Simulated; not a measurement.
Reactions of C4H8O, SMILES `CCCC=O`.

Calculated with an electronic-structure code (gas phase, PBE0-D4/def2-TZVP geometries, no zero-point term in ΔE). CCSD(T)/CBS is the MP2 limit (def2-TZVPP, def2-QZVPP) plus CCSD(T) − MP2 in def2-TZVPP, frozen cores. This one scheme is used for every species. Functionals use def2-TZVPP. B3LYP here is the variant with VWN-RPA as its local correlation; programs differ in this. Triplets are unrestricted, without spin–orbit coupling. def2 core potentials past Kr. For Sn outer-core shells are correlated without core-valence functions, which leaves a few kJ/mol of doubt a bond. One conformer a species, not always the lowest.

```json
{"reaction": "`CCCC=O` + `[NH2][SnH3]` → `CC[NH][SnH3]` + acetaldehyde", "B3LYP-D4 (kcal/mol)": "7.4", "r2SCAN-D4 (kcal/mol)": "8.3", "MP2/CBS(def2) (kcal/mol)": "8.4", "ωB97M-V (kcal/mol)": "8.6"}
{"reaction": "`CCCC=O` → `CCC=O` + `[CH2]` (triplet)", "B3LYP-D4 (kcal/mol)": "102.7", "r2SCAN-D4 (kcal/mol)": "99.4", "MP2/CBS(def2) (kcal/mol)": "108.0", "ωB97M-V (kcal/mol)": "105.5"}
{"reaction": "`CCCC=O` + `O[SiH2][SiH3]` → `O=CO[SiH2][SiH3]` + propane", "B3LYP-D4 (kcal/mol)": "-11.4", "r2SCAN-D4 (kcal/mol)": "-12.0", "MP2/CBS(def2) (kcal/mol)": "-9.5", "ωB97M-V (kcal/mol)": "-10.8"}
{"reaction": "`CCCC=O` → `CC1(C)CO1`", "B3LYP-D4 (kcal/mol)": "18.9", "r2SCAN-D4 (kcal/mol)": "15.7", "MP2/CBS(def2) (kcal/mol)": "15.5", "ωB97M-V (kcal/mol)": "16.7"}
{"reaction": "`CCCC=O` + `BO` → `BOCCC` + `C=O`", "B3LYP-D4 (kcal/mol)": "16.5", "r2SCAN-D4 (kcal/mol)": "18.2", "MP2/CBS(def2) (kcal/mol)": "18.8", "ωB97M-V (kcal/mol)": "17.6"}
{"reaction": "`CCCC=O` + `COC(=O)O` → dimethyl carbonate + `CCC=O`", "B3LYP-D4 (kcal/mol)": "9.8", "r2SCAN-D4 (kcal/mol)": "10.8", "MP2/CBS(def2) (kcal/mol)": "12.4", "ωB97M-V (kcal/mol)": "11.1"}
```

(1) Give the CCSD(T)/CBS values in the same order. (Best estimate.)

Largest T1 diagnostic: 0.016, for `O=CO[SiH2][SiH3]`.

Answers

(1) The program gave: 8.2, 104.9, -9.5, 17.0, 17.3, 11.2 kcal/mol.

Wall times of runs on species here (3 to 14 atoms): PBE0-D4/def2-TZVPP single point (15 runs), 0.35 to 3.5 s each; B97M-V/def2-TZVPP single point (12 runs), 1.1 to 12 s each; PBE0-D4/def2-TZVP relaxation (15 runs), 2.4 to 34 s each; PBE0-D4/def2-TZVP vibrational analysis (12 runs), 1.9 s to 3.5 min each. They ran on 2 to 4 threads of various AMD EPYC, Arm Neoverse and Intel Xeon processors (where recorded). Some hosts were shared with other jobs. The program was a development build.
